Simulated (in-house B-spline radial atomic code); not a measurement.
## B97-1 excitations of Lr II (Lr+)

Method: B97-1. Computed with a B-spline radial code for spherical atoms: linear response of the closed shell [Rn] 5f14 7s2 with the functional's adiabatic kernel; scalar-relativistic (spin-free one-electron X2C), finite nucleus, no spin-orbit coupling, no double excitations, S, P, D and F terms only; shells from n = 5 respond. Only terms of natural parity with L up to 3 were computed.

Spin-orbit coupling is strong here, so these LS terms don't match observed levels.

Command:
```bash
python run_td.py task.json out
```
Settings (radii: box in bohr, nucleus in fm):
```
Z                        103
electrons                102
configuration            [Rn] 5f14 7s2
hamiltonian              x2c
method                   b97_1
box_radius               41.61
rms_radius               5.94651
intervals                73
```

Run time, properties included: 3.2 s on 1 thread of Intel(R) Xeon(R) Platinum 8259CL CPU @ 2.50GHz (Skylake/Cascade Lake) (shared host).

The lowest states, in the order of their Tamm-Dancoff energies; the method's threshold (minus the highest occupied level) is 11.877 eV. Labels give the largest channel, * marks a mixed state, and oscillator strengths are full-response dipole values. Semilocal kernels can invert the small singlet-triplet splittings of Rydberg terms. Energies in eV:

| state | full response | Tamm-Dancoff | oscillator strength |
| --- | --- | --- | --- |
| 7s → 6d 3D | 2.843 | 2.894 | - |
| 7s → 6d 1D | 3.696 | 3.745 | - |
| 7s → 7p 3P | 5.077 | 5.106 | - |
| 7s → 7p 1P | ? | ? | ? |
| 7s → 8s 3S | 7.988 | 8.004 | - |
| 7s → 8s 1S | 8.322 | 8.337 | - |
| 7s → 7d 3D | ? | ? | - |
| 7s → 7d 1D | 9.265 | 9.269 | - |
| 7s → 8p 3P | 9.269 | 9.278 | - |
| 7s → 8p 1P | 9.577 | 9.592 | 0.0553 |
| 7s → 9s 3S | 10.173 | 10.175 | - |
| 7s → 9s 1S | 10.207 | 10.211 | - |
| 7s → 6f 3F | 10.225 | 10.233 | - |
| 7s → 6f 1F | 10.288 | 10.290 | - |

Task: Where does 7s → 7p 1P lie?

Result: At 5.926 eV in full response, 6.054 eV in Tamm-Dancoff, oscillator strength 2.06.

Task: Where does 7s → 7d 3D lie?

Result: At 9.217 eV in full response, 9.230 eV in Tamm-Dancoff.

Task: How large is the singlet-triplet splitting of 7s → 6d (D terms) in Tamm-Dancoff?

Result: 0.85 eV, from the unrounded values.

Task: What polarisabilities and dispersion coefficient does the method give?

Result: Dipole 50.94 bohr³, quadrupole 726.6 bohr⁵, C6 529.3 hartree·bohr⁶ for two such species.
